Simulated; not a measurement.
Reactions of `C#C[SiH](N)[GaH2]`.

Computed with an electronic-structure code on PBE0-D4/def2-TZVP structures; ΔE is electronic, products minus reactants. CBS: MP2 limit from def2 TZ/QZ plus the TZ coupled-cluster correction, frozen cores. This one scheme is used for every species. DFT in def2-TZVPP. def2 core potentials past Kr. For Ga, Te outer-core shells are correlated without core-valence functions, which leaves a few kJ/mol of doubt a bond. Scalar relativity is left out up to krypton. One conformer a species, not always the lowest. Close contacts that the SMILES don't draw, and that count in the energies: O···B 1.68 Å in `BCO`; Te···Ga 2.88 Å in `N[SiH]([GaH2])[TeH]`; Ga···S 2.70 Å in `N[SiH](S)[GaH2]`.

```csv
reaction,CCSD(T)/CBS(def2) (kJ/mol)
`C#C[SiH](N)[GaH2]` + `BCO` → `BC[O][GaH2]` + `C#C[SiH2]N`,?
`C#C[SiH](N)[GaH2]` + H₂Te → `N[SiH]([GaH2])[TeH]` + `C#C`,-58
`C#C[SiH](N)[GaH2]` + `C#C[SiH2]O` → `N[SiH](O)[GaH2]` + `C#C[SiH2]C#C`,-2
`C#C[SiH](N)[GaH2]` + `BF` → `N[SiH]([GaH2])BF` + `C#C`,67
`C#C[SiH](N)[GaH2]` + `[SiH3][GaH2]` → `C#C[SiH2][GaH2]` + `N[SiH2][GaH2]`,?
`C#C[SiH](N)[GaH2]` → `C#[C][Ga]([NH2])[SiH3]`,-29
`C#C[SiH](N)[GaH2]` + H₂S → `N[SiH](S)[GaH2]` + `C#C`,?
`C#C[SiH](N)[GaH2]` → `N[C]1=C[SiH2][GaH]1`,3
`C#C[SiH](N)[GaH2]` + CH₄ → `C[SiH](N)[GaH2]` + `C#C`,52
`C#C[SiH](N)[GaH2]` + `PP` → `P[PH][GaH2]` + `C#C[SiH2]N`,-45
```

**Question.** Fill in the missing values. (An estimate is asked.)

**Answer.** The calculation gave: `C#C[SiH](N)[GaH2]` + `BCO` → `BC[O][GaH2]` + `C#C[SiH2]N`: -56.2 kJ/mol; `C#C[SiH](N)[GaH2]` + `[SiH3][GaH2]` → `C#C[SiH2][GaH2]` + `N[SiH2][GaH2]`: +11.2 kJ/mol; `C#C[SiH](N)[GaH2]` + H₂S → `N[SiH](S)[GaH2]` + `C#C`: -31.2 kJ/mol.

Largest T1 diagnostic: 0.015, for `BC[O][GaH2]`.

Wall times of runs on species here (3 to 12 atoms): PBE0-D4/def2-TZVPP single point (23 runs), 0.25 to 7 s each on 2 to 4 threads; PBE0-D4/def2-TZVP vibrational analysis (22 runs), 1.5 s to 4.6 min each on 2 to 4 threads, plus one NVIDIA H100 GPU for 2 of the runs. They ran on various AMD EPYC, Arm Neoverse and Intel Xeon processors (where recorded). Some hosts and some GPUs were shared with other jobs. The program was a development build.
